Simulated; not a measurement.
Reactions of H6O2SiSn, SMILES `[OH][SnH2][O][SiH3]`.

Isolated molecules relaxed with PBE0-D4/def2-TZVP; ΔE leaves out vibrations. CCSD(T)/CBS is the MP2 limit (def2-TZVPP, def2-QZVPP) plus CCSD(T) − MP2 in def2-TZVPP, frozen cores. This one scheme is used for every species. Double bonds are as drawn, so ΔE can hold a change between cis and trans. DFT in def2-TZVPP. B3LYP here is the variant with VWN-RPA as its local correlation; programs differ in this. Elements past krypton have def2 core potentials. For Sn outer-core shells are correlated without core-valence functions, which leaves a few kJ/mol of doubt a bond. Each species was taken in one conformer, which may not be the lowest.

| reaction | CCSD(T)/CBS(def2) (eV) |
| --- | --- |
| `[OH][SnH2][O][SiH3]` + `BN(C)C=C` → `BN([SiH3])C=C` + `C[O][SnH2][OH]` | 1.21 |
| `[OH][SnH2][O][SiH3]` + `N[SiH2][SiH2]Cl` → `[OH][SnH2][SiH2]Cl` + `N[SiH2]O[SiH3]` | -1.02 |
| `[OH][SnH2][O][SiH3]` + `CSS` → `CSS[SiH3]` + `[OH][SnH2][OH]` | ? |
| `[OH][SnH2][O][SiH3]` + `C#CC=C` → `C#C/C=C\[SiH3]` + `[OH][SnH2][OH]` | ? |
| `[OH][SnH2][O][SiH3]` + `N=C(O)CO` → `OC/C(O)=N\[SiH3]` + `[OH][SnH2][OH]` | 0.59 |
| `[OH][SnH2][O][SiH3]` + `OCF` → `[SiH3][O][SnH3]` + `OC(O)F` | 0.65 |
| `[OH][SnH2][O][SiH3]` + H₂ → `[OH][SnH3]` + silanol | 0.39 |
| `[OH][SnH2][O][SiH3]` + `BNC` → `C[NH][SnH2][OH]` + `BO[SiH3]` | 0.69 |
| `[OH][SnH2][O][SiH3]` + `C#CF` → `[OH][SnH2][F]` + `C#CO[SiH3]` | -0.65 |
| `[OH][SnH2][O][SiH3]` + H–F → `[OH][SnH2][F]` + silanol | ? |

Q: Fill in the missing values. (An estimate is asked.)

A: the program gave: `[OH][SnH2][O][SiH3]` + `CSS` → `CSS[SiH3]` + `[OH][SnH2][OH]`: +0.47 eV; `[OH][SnH2][O][SiH3]` + `C#CC=C` → `C#C/C=C\[SiH3]` + `[OH][SnH2][OH]`: +1.10 eV; `[OH][SnH2][O][SiH3]` + H–F → `[OH][SnH2][F]` + silanol: -0.12 eV.

Largest T1 diagnostic: 0.014, for `[OH][SnH2][F]`.

Wall-clock times of runs on species here (2 to 13 atoms): PBE0-D4/def2-TZVPP single point (27 runs), 0.05 to 7 s each on 2 to 4 threads, plus one NVIDIA H100 GPU for 2 of the runs; PBE0-D4/def2-TZVP vibrational analysis (21 runs), 0.15 s to 3.3 min each on 2 to 4 threads, plus one NVIDIA H100 GPU for one of the runs. They ran on various AMD EPYC, Arm Neoverse and Intel Xeon processors (where recorded). Some hosts and some GPUs were shared, so the times are rough. The program was a development build.
